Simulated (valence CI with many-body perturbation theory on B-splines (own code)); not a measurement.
**Cn LXXIV: input, log and results**

Calculated by relativistic CI+MBPT: three valence electrons over a frozen Dirac-Fock core [Kr], radial functions for each j: 6 s, 6 p, 5 d, 5 f, 1 g, with the one-electron correlation potential Σ1 (screened to all orders), the two-electron term Σ2, the three-electron term Σ3, Breit, model QED; selected single and double excitations, second order for the rest, scaled by the run's own slope (own B-spline code, finite nucleus).

Command, and the settings that its task file holds:

```sh
python run_cv.py task.json out
```

```
atom Cn  Z=112  mass_number=285  rms_radius_fm=6.0716
core [Kr]
valence 4d3
avg = 1
basis = S
breit = 1
cap = 10000
capref = 1200
cscale = 1
de = 0.0
dress = 0
eps = 2e-08
extrap = 1
h = 0.27
hh = 0
l2 = 3
lcore = 6
maxit = 60
n2 = 5
natural = 1
nlev = 20
nno = [3, 3, 3, 3, 1]
nroot = 26
nsp = [3, 3, 2, 2, 0]
pt2 = 1
qed = 1
rpa = 1
s1 = 1
s2 = 1
s3 = 1
screen = 1
tol = 2e-05
whole = 1
```

It took 27 s on 1 thread of Intel(R) Xeon(R) Platinum 8488C (Sapphire Rapids), on a shared host.

Log. The first blocks belong to the next ion, which gives the ionisation energy. Fields: 2J, parity (1 odd), roots, reference size, generating configurations, candidates as configurations/state functions, variational space P, stored matrix elements, Davidson steps; e2 is the range of second-order energies in hartree. The first line gives the box (bohr), its intervals, the orbitals and the steps of their self-consistent field. Window is the range of levels sought, series limit the energy at which the first omitted orbital would enter, core excitation an estimate of the first excitation out of the core, left out the lowest levels not solved, and shifts from estimates the range by which levels moved from their first estimate, all in cm⁻¹.

```
rmax 2.0 intervals 55 orbitals 40 references ['4d3', '4d2 4f', '4d 4f2', '4f3', '4d2 5s'] scf 2 t 0.8
2J=4 par=0 roots 2 ref 42 generators 2 cand 293/293 P 292/292 nnz 0 it 0
2J=4 par=0 roots 2 ref 42 generators 3 cand 43/43 P 325/325 nnz 0 it 0
   second order: generators 5 cand 10/10 e2 -0.00000 -0.00000
2J=0 par=0 roots 2 ref 17 generators 3 cand 108/108 P 124/124 nnz 0 it 0
2J=0 par=0 roots 2 ref 17 generators 4 cand 1/1 P 125/125 nnz 0 it 0
   second order: generators 4 cand 0/0 e2 -0.00000 -0.00000
reference levels 461, estimated 16, window 2024666 1/cm; series limit 21206412, core excitation 2530833
2J=3 par=0 roots 3 ref 43 generators 3 cand 296/645 P 613/1516 nnz 0 it 4
2J=3 par=0 roots 3 ref 43 generators 7 cand 850/2042 P 741/1857 nnz 0 it 4
   second order: generators 9 cand 722/1701 e2 -0.00000 -0.00000
2J=5 par=0 roots 3 ref 51 generators 2 cand 292/746 P 620/1804 nnz 0 it 4
2J=5 par=0 roots 3 ref 51 generators 6 cand 885/2498 P 736/2171 nnz 0 it 5
   second order: generators 8 cand 769/2131 e2 -0.00000 -0.00000
2J=9 par=0 roots 2 ref 41 generators 3 cand 249/528 P 516/1335 nnz 0 it 3
2J=9 par=0 roots 2 ref 41 generators 5 cand 801/2092 P 598/1562 nnz 0 it 4
   second order: generators 8 cand 719/1865 e2 -0.00000 -0.00000
2J=7 par=0 roots 2 ref 48 generators 2 cand 278/684 P 588/1645 nnz 0 it 3
2J=7 par=0 roots 2 ref 48 generators 5 cand 868/2524 P 695/1946 nnz 0 it 4
   second order: generators 7 cand 761/2223 e2 -0.00000 -0.00000
2J=1 par=0 roots 2 ref 24 generators 2 cand 246/382 P 575/915 nnz 0 it 0
2J=1 par=0 roots 2 ref 24 generators 5 cand 695/1100 P 705/1138 nnz 0 it 0
   second order: generators 7 cand 565/877 e2 -0.00000 -0.00000
left out: unestimated 3849022, estimated 2610739, shifts from estimates -6 to 2
operators 2.3
```

The Davidson iterations converged.

The last digits are not significant, and no measured levels were compared; by estimate large intervals hold to a few tenths of a per cent, small ones and those within an open d or f shell to about a per cent. The list stops below the first excitations out of the core. Only levels of the ground parity were solved; by the run's estimate the other parity begins above the list, which can be wrong where configurations are misplaced. The start configuration was taken from a lighter ion of the sequence.

| Property | Result |
| --- | --- |
| Valence energy | -638.6154 hartree |
| Ionisation energy | 5687.6 eV |
| Reference configurations for the orbitals | 4d3, 4d2 4f, 4d 4f2, 4f3, 4d2 5s |
| Radial orbitals | 40 |
| Box radius | 2.018 bohr |
| Largest variational space | 2171 |
| Lowest levels | (4d3/2^3) J=3/2 0, (4d3/2^2 4d5/2) J=5/2 [a] 1239300, (4d3/2^2 4d5/2) J=3/2 1269700, (4d3/2^2 4d5/2) J=9/2 1295000, (4d3/2^2 4d5/2) J=7/2 1301300, (4d3/2^2 4d5/2) J=1/2 1303200, (4d3/2^2 4d5/2) J=5/2 [b] 1445800 cm⁻¹ |

Levels are named by their leading jj configuration (3d3/2^4 stands for four electrons in 3d with j = 3/2), which in mixed levels can hold well under half, so a name can repeat and another be missing. Letters in brackets count levels of one name in rising energy.
